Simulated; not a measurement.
A set of 12 reactions (ligand exchange), with CCSD(T)/CBS values in kJ/mol:

```json
{"reaction": "`[NH2][Sc]([NH2])[O][SiH3]` + HCl → `[NH2][Sc]([NH2])[Cl]` + `O[SiH3]`", "ΔE": "-21.8"}
{"reaction": "`C#C[O][In]([CH3])[F]` + `O[SiH3]` → `[CH3][In]([F])[O][SiH3]` + `C#CO`", "ΔE": "7.1"}
{"reaction": "`C=C[N]([GeH3])[Si](C)(C)C` + `BN[SiH2][SiH3]` → `BN([SiH2][SiH3])[Si](C)(C)C` + `C=C[NH][GeH3]`", "ΔE": "9.3"}
{"reaction": "`N=C(F)[SiH2][GeH3]` + `CO[SiH2]N` → `CO[SiH2][NH][GeH3]` + `N=C(F)[SiH3]`", "ΔE": "12.1"}
{"reaction": "`[SiH3]N([SiH3])[SiH2]Cl` + HCl → `Cl[SiH2]Cl` + `[SiH3]N[SiH3]`", "ΔE": "-21.3"}
{"reaction": "`[SiH3]N([SiH3])[SiH2]Cl` + `CO[SiH2]S` → `CO[SiH2]S[SiH2]Cl` + `[SiH3]N[SiH3]`", "ΔE": "3.2"}
{"reaction": "`C[Se]C[SiH3]` + `[OH][In]([OH])[SH]` → `[OH][In]([SH])[O][SiH3]` + `C[Se]C`", "ΔE": "-108.4"}
{"reaction": "`C=C[N]([GeH3])[Si](C)(C)C` + `CN(C)N` → `CN(C)N[Si](C)(C)C` + `C=C[NH][GeH3]`", "ΔE": "11.2"}
{"reaction": "`[SiH3]CBC=S` + `[OH][Ti]([F])([F])[F]` → `[F][Ti]([F])([F])[O][SiH3]` + `CBC=S`", "ΔE": "-101.3"}
{"reaction": "`O[SiH](Cl)[SiH2]Cl` + `O[SiH](O)O` → `O[SiH](O)O[SiH](O)Cl` + `[SiH3]Cl`", "ΔE": "-144.9"}
{"reaction": "`[NH2][In]([OH])[O][SiH3]` + `CNC` → `C[N](C)[In]([NH2])[OH]` + `O[SiH3]`", "ΔE": "46.9"}
{"reaction": "`N[C@@H](F)[Si@@H](F)Cl` + `[OH][GeH3]` → `F[SiH](Cl)[O][GeH3]` + `NCF`", "ΔE": "-162.6"}
```

Computed with an electronic-structure code on PBE0-D4/def2-TZVP structures; ΔE is electronic, products minus reactants. CBS: MP2 limit from def2 TZ/QZ plus the TZ coupled-cluster correction, frozen cores. This one scheme is used for every species. Functionals use def2-TZVPP. B3LYP here is the variant with VWN-RPA as its local correlation; programs differ in this. def2 core potentials past Kr. For Ge, In, Sc, Se, Ti outer-core shells are correlated without core-valence functions, which leaves a few kJ/mol of doubt a bond. Scalar relativity is left out up to krypton. Each species was taken in one conformer, which may not be the lowest.

Give the mean, mean absolute and largest difference (level minus CCSD(T)/CBS, kJ/mol) for: PBE-D4, PBE0-D4, ωB97X-V, B2PLYP, r2SCAN, PBE0, B3LYP, SCS-MP2/def2-TZVPP, CCSD/def2-TZVPP, HF/def2-QZVPP, MP2/def2-QZVPP, SCS-MP2/def2-QZVPP, HF/CBS(def2), MP2/CBS(def2). (Best estimate.)

The program gave:
| level | mean | mean absolute | largest |
| --- | --- | --- | --- |
| PBE-D4 | 5.7 | 11.2 | 27.4 |
| PBE0-D4 | 2.6 | 8.0 | 16.8 |
| ωB97X-V | -0.7 | 3.6 | -8.3 |
| B2PLYP | -2.6 | 4.4 | -10.3 |
| r2SCAN | 0.0 | 5.9 | -10.2 |
| PBE0 | 1.5 | 9.1 | 17.6 |
| B3LYP | -2.6 | 6.6 | -18.0 |
| SCS-MP2/def2-TZVPP | -3.0 | 4.2 | -11.8 |
| CCSD/def2-TZVPP | -1.7 | 3.2 | -5.7 |
| HF/def2-QZVPP | -12.1 | 17.5 | -27.9 |
| MP2/def2-QZVPP | -1.6 | 2.4 | -6.6 |
| SCS-MP2/def2-QZVPP | -3.1 | 3.9 | -10.1 |
| HF/CBS(def2) | -12.2 | 17.7 | -28.3 |
| MP2/CBS(def2) | -1.3 | 2.1 | -4.6 |

The largest T1 diagnostic in the set is 0.023, for `[OH][Ti]([F])([F])[F]` (customary mark 0.02).

CCSD(T)/CBS is a level of theory with its own doubt, and the functionals carry their triple-zeta basis error, so these figures describe this set and don't rank the functionals.

Wall-clock times of runs on species here (2 to 24 atoms): PBE-D4/def2-TZVPP single point (41 runs), 0.25 to 10 s each on 2 to 4 threads, plus one NVIDIA H100 GPU for 7 of the runs; PBE0-D4/def2-TZVPP single point (41 runs), 0.2 to 15 s each on 2 to 4 threads, plus one NVIDIA H100 GPU for 7 of the runs; MP2/def2-QZVPP single point (33 runs), 4.3 to 30 s each on 2 to 4 threads, plus one NVIDIA H100 GPU for 8 of the runs; CCSD(T)/def2-QZVPP single point (8 runs), 0.95 to 47 s each on 2 to 4 threads, plus one NVIDIA H100 GPU for 4 of the runs; CCSD(T)/def2-TZVPP single point (41 runs), 0.25 s to 10 min each on 2 to 4 threads, plus one NVIDIA H100 GPU for 12 of the runs; PBE0-D4/def2-TZVP vibrational analysis (33 runs), 1.5 s to 3.7 min each on 2 to 4 threads, plus one NVIDIA H100 GPU for 3 of the runs. They ran on various AMD EPYC, Arm Neoverse and Intel Xeon processors (where recorded). Some hosts and some GPUs were shared, and the program was a development build.
